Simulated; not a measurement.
Results of a calculation; reference values are marked as such.
Mo3+, 39 electrons, occupied as [Ar] 3d10 4s1 4p6 4d3 4f1 (not the ground configuration). Level of theory: Dirac Kohn-Sham, BLYP, spin-unpolarised, spherical densities, point nucleus; open shells are shared between the two j in proportion to 2j + 1 (a radial shooting solver on a logarithmic mesh with Libxc functionals).

Unscreened Slater integrals over Kohn-Sham orbitals (eV). Large and small components are both included. Empty in this configuration: 5s1/2.

| integral | value |
|---|---|
| F0(4f7/2,4f7/2) | 7.0261 |
| F2(4f7/2,4f7/2) | 3.4829 |
| F4(4f7/2,4f7/2) | 2.2233 |
| F6(4f7/2,4f7/2) | 1.6121 |
| F0(4f7/2,4f5/2) | 7.0279 |
| F2(4f7/2,4f5/2) | 3.4833 |
| F4(4f7/2,4f5/2) | 2.2235 |
| G2(4f7/2,4f5/2) | 3.4829 |
| G4(4f7/2,4f5/2) | 2.2233 |
| G6(4f7/2,4f5/2) | 1.6120 |
| F0(4f7/2,4d5/2) | 9.0136 |
| F2(4f7/2,4d5/2) | 3.0612 |
| F4(4f7/2,4d5/2) | 1.6844 |
| G1(4f7/2,4d5/2) | 3.0019 |
| G3(4f7/2,4d5/2) | 1.7609 |
| G5(4f7/2,4d5/2) | 1.2140 |
| F0(4f7/2,4d3/2) | 9.0219 |
| F2(4f7/2,4d3/2) | 3.0444 |
| G3(4f7/2,4d3/2) | 1.7431 |
| G5(4f7/2,4d3/2) | 1.2016 |
| F0(4f7/2,5s1/2) | 7.9836 |
| G3(4f7/2,5s1/2) | 2.7724 |
| F0(4f5/2,4f5/2) | 7.0296 |
| F2(4f5/2,4f5/2) | 3.4837 |
| F4(4f5/2,4f5/2) | 2.2237 |
| F0(4f5/2,4d5/2) | 9.0182 |
| F2(4f5/2,4d5/2) | 3.0645 |
| F4(4f5/2,4d5/2) | 1.6867 |
| G1(4f5/2,4d5/2) | 3.0061 |
| G3(4f5/2,4d5/2) | 1.7634 |
| G5(4f5/2,4d5/2) | 1.2157 |
| F0(4f5/2,4d3/2) | 9.0265 |
| F2(4f5/2,4d3/2) | 3.0477 |
| G1(4f5/2,4d3/2) | 2.9779 |
| G3(4f5/2,4d3/2) | 1.7462 |
| F0(4f5/2,5s1/2) | 7.9862 |
| G3(4f5/2,5s1/2) | 2.7734 |
| F0(4d5/2,4d5/2) | 16.155 |
| F2(4d5/2,4d5/2) | 8.2224 |
| F4(4d5/2,4d5/2) | 5.4236 |
| F0(4d5/2,4d3/2) | 16.211 |
| F2(4d5/2,4d3/2) | 8.2496 |
| G2(4d5/2,4d3/2) | 8.2467 |
| G4(4d5/2,4d3/2) | 5.4396 |
| F0(4d5/2,5s1/2) | 11.178 |
| G2(4d5/2,5s1/2) | 2.1210 |
| F0(4d3/2,4d3/2) | 16.268 |
| F2(4d3/2,4d3/2) | 8.2779 |
| F0(4d3/2,5s1/2) | 11.194 |
| G2(4d3/2,5s1/2) | 2.0853 |
| F0(5s1/2,5s1/2) | 9.4551 |

Run time: the run behind this needed 0.16 s on one thread (processor not recorded).
